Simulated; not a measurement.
The numbers below are computed, except where a source is named.
The seaborgium ion Sg+, 105 electrons, occupied as [Rn] 5f14 6d3 7s1 7p1 (not the ground configuration). Level of theory: Dirac Kohn-Sham, BLYP, spin-unpolarised, spherical densities, finite nucleus; open shells fill j = l - 1/2 first; Fermi nuclear charge, rms radius 5.97 fm (estimated from 0.836 A^(1/3) + 0.57 fm) (a radial shooting solver on a logarithmic mesh with Libxc functionals).

Unscreened Slater integrals over Kohn-Sham orbitals (eV). Large and small components are both included. Empty in this configuration: 6d5/2.

F0(7p1/2,7p1/2): 7.1850
F0(7p1/2,6d3/2): 8.4622
G1(7p1/2,6d3/2): 2.7316
F0(7p1/2,7s1/2): 7.8369
G1(7p1/2,7s1/2): 5.1214
F0(7p1/2,5f7/2): 9.2779
G4(7p1/2,5f7/2): 0.31850
F0(7p1/2,6d5/2): 8.3328
G3(7p1/2,6d5/2): 2.1566
F0(6d3/2,6d3/2): 11.886
F2(6d3/2,6d3/2): 6.2228
F0(6d3/2,7s1/2): 9.8188
G2(6d3/2,7s1/2): 3.5506
F0(6d3/2,5f7/2): 14.985
F2(6d3/2,5f7/2): 4.4765
G3(6d3/2,5f7/2): 1.6042
G5(6d3/2,5f7/2): 1.2409
F0(6d3/2,6d5/2): 11.459
F2(6d3/2,6d5/2): 5.9686
G2(6d3/2,6d5/2): 5.9438
G4(6d3/2,6d5/2): 3.9252
F0(7s1/2,7s1/2): 8.7775
F0(7s1/2,5f7/2): 11.171
G3(7s1/2,5f7/2): 0.52312
F0(7s1/2,6d5/2): 9.6065
G2(7s1/2,6d5/2): 3.8669
F0(5f7/2,5f7/2): 28.135
F2(5f7/2,5f7/2): 14.128
F4(5f7/2,5f7/2): 9.3164
F6(5f7/2,5f7/2): 6.8803
F0(5f7/2,6d5/2): 14.090
F2(5f7/2,6d5/2): 3.9128
F4(5f7/2,6d5/2): 1.9130
G1(5f7/2,6d5/2): 1.5679
G3(5f7/2,6d5/2): 1.2945
G5(5f7/2,6d5/2): 1.0097
F0(6d5/2,6d5/2): 11.078
F2(6d5/2,6d5/2): 5.7812
F4(6d5/2,6d5/2): 3.8112

Cost: the run behind this took 0.29 s on one thread (processor not recorded).
